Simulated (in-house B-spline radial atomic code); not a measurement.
Orbital energies and mean radii along the 116-electron series, configuration 1s2 2s2 2p6 3s2 3p6 3d10 4s2 4p6 4d10 4f14 5s2 5p6 5d10 5f14 6s2 6p6 6d10 7s2 7p1/2(2) 7p3/2(2). The effective charge is n√(-2ε), a non-relativistic measure. Computed with an all-electron radial atomic-structure program (B-spline basis): Dirac-Hartree-Fock, jj configuration that fills j = l - 1/2 first, finite nuclei.

For ions that NIST doesn't list, the configuration is carried over from the isoelectronic series.

| ion | Z | energy of 7p1/2 (Eh) | mean radius of 7p1/2 (bohr) | energy of 7p3/2 (Eh) | mean radius of 7p3/2 (bohr) | energy of 6d3/2 (Eh) | mean radius of 6d3/2 (bohr) | effective charge of 7p1/2 |
| --- | --- | --- | --- | --- | --- | --- | --- | --- |
| Lv | 116 | -0.52469 | 2.3421 | -0.22472 | 3.4716 | -1.3172 | 1.3667 | 7.1708 |
| Ts+ | 117 | -0.90393 | 2.153 | -0.52488 | 2.9445 | -1.8258 | 1.3113 | 9.412 |
| Og2+ | 118 | -1.342 | 2.0034 | -0.87344 | 2.6439 | -2.3994 | 1.2614 | 11.468 |

Run times: 3 timed runs behind this took 1.8 s of wall time each, on one thread (processor not recorded).
